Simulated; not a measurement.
The thulium ion Tm2+, 67 electrons, occupied as [Xe] 4f13. All-electron calculation, scalar-relativistic Kohn-Sham, r2SCAN, spin-unpolarised, spherical densities, finite nucleus; meta-GGA in the generalised Kohn-Sham scheme; Fermi nuclear charge, rms radius 5.2256 fm. Program: a radial shooting solver on a logarithmic mesh with Libxc functionals.

Normalised radial functions P(r) = r R(r), r in bohr:

r,4s,4d
0.0009858,0.1260,0.0000
0.001555,0.1787,0.0000
0.002454,0.2467,0.0001
0.003872,0.3254,0.0005
0.006108,0.3968,0.0018
0.009715,0.4171,0.0061
0.01533,0.3090,0.0201
0.02418,-0.0019,0.0621
0.03816,-0.4562,0.1733
0.0602,-0.6542,0.4093
0.09498,-0.0402,0.7352
0.1499,0.9170,0.7983
0.2364,0.3595,0.0472
0.373,-1.3879,-1.1600
0.5886,-1.3986,-1.3889
0.9286,-0.3684,-0.6370
1.477,-0.0228,-0.1113
2.33,-0.0002,-0.0060
3.676,0.0000,0.0000
5.8,0.0000,0.0000
9.152,0.0000,0.0000

4s: eigenvalue -465.15 eV, 3 radial nodes at r = 0.0241, 0.0967, 0.260 bohr, <r> = 0.498 bohr, 90 % of the charge inside 0.715 bohr. 4d: eigenvalue -188.97 eV, 1 radial node at r = 0.241 bohr, <r> = 0.572 bohr, 90 % of the charge inside 0.860 bohr.

Cost: the calculation behind this took 0.14 s of wall time on one thread (processor not recorded).
